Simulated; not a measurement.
Values are calculated unless marked as measured or tabulated.
Trend from Fe+ to Hs+: ionisation energy by Delta-SCF between NIST ground configurations, and size. Code: a radial shooting solver on a logarithmic mesh with Libxc functionals. Model: scalar-relativistic Kohn-Sham, r2SCAN, spin-polarised, spherical densities, finite nucleus; open shells are filled with parallel spins first (spin-orbit coupling, left out, can overturn this in heavy ions); meta-GGA in the generalised Kohn-Sham scheme; Fermi nuclear charge, rms radius of each element as measured or else 0.836 A^(1/3) + 0.57 fm.

| species | configuration | configuration of the ion | IE (eV) | NIST (eV) | kind | -e(HOMO) (eV) | outermost | <r> outermost (bohr) |
|---|---|---|---|---|---|---|---|---|
| Fe+ | [Ar] 3d6 4s1 | [Ar] 3d6 | 16.709 | 16.199 | exp. | 12.432 (3d) | 4s | 2.64 |
| Ru+ | [Kr] 4d7 | [Kr] 4d6 | 16.200 | 16.8 | semi-emp. | 10.968 (4d) | 4d | 1.67 |
| Os+ | [Xe] 4f14 5d6 6s1 | [Xe] 4f14 5d6 | 17.779 | 17 | semi-emp. | 11.746 (5d) | 6s | 2.69 |
| Hs+ | [Rn] 5f14 6d5 7s2 | [Rn] 5f14 6d5 7s1 | 17.205 | 18.2 | semi-emp. | 14.200 (7s) | 7s | 2.73 |

Reference values: NIST Atomic Spectra Database (exp. = measured, semi-emp. = semi-empirical, theory = theoretical value adopted there). Open shells are spherical and high-spin; term and fine-structure splittings are not resolved. Spin-orbit splitting is averaged out at the scalar-relativistic level.

Timing: 8 timed runs behind this took 0.11 to 0.28 s of wall time each (median 0.17 s), on one thread (processor not recorded).
